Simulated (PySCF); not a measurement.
## Basis and Hamiltonian dependence of the excitation energy of At

At [Xe] 4f14 5d10 6s2 6p5 (2P) → At [Xe] 4f14 5d10 6s2 6p4 7s1, s spin flipped. All values are computed (PySCF 2.14, energy differences of UHF-based or UKS calculations, no spin-orbit coupling). Values in eV.

```json
{"basis": "aug-cc-pVTZ-PP with ECP60MDF", "Hamiltonian": "ECP", "functions": "55", "UHF": "6.038", "LDA": "6.522", "PBE0": "6.484", "MP2 (valence)": "6.372"}
{"basis": "aug-cc-pVTZ-PP with one added diffuse shell each of d, f type with ECP60MDF", "Hamiltonian": "ECP", "functions": "67", "UHF": "6.038", "LDA": "6.521", "PBE0": "6.482", "MP2 (valence)": "6.369"}
{"basis": "aug-cc-pwCVTZ-PP with ECP60MDF", "Hamiltonian": "ECP", "functions": "96", "UHF": "6.023", "LDA": "6.522", "PBE0": "6.479", "MP2 (valence)": "6.370"}
{"basis": "aug-cc-pVQZ-PP with one added diffuse shell each of s, p, d, f, g type with ECP60MDF", "Hamiltonian": "ECP", "functions": "117", "UHF": "5.771", "LDA": "6.416", "PBE0": "6.349", "MP2 (valence)": "6.282"}
{"basis": "aug-cc-pVQZ-DK3", "Hamiltonian": "spin-free X2C", "functions": "118", "UHF": "5.876", "LDA": "n/a", "PBE0": "n/a", "MP2 (valence)": "6.339"}
```

Frozen in the all-electron rows: valence: [Xe] 4f14 5d10; with a core potential, the same shells as far as they lie outside it.

In the upper determinant the s electron has its spin opposite to the other open shell, which mixes two multiplicities. Spin-orbit coupling is strong in these open shells (close to jj coupling), so the scalar numbers refer to model states.
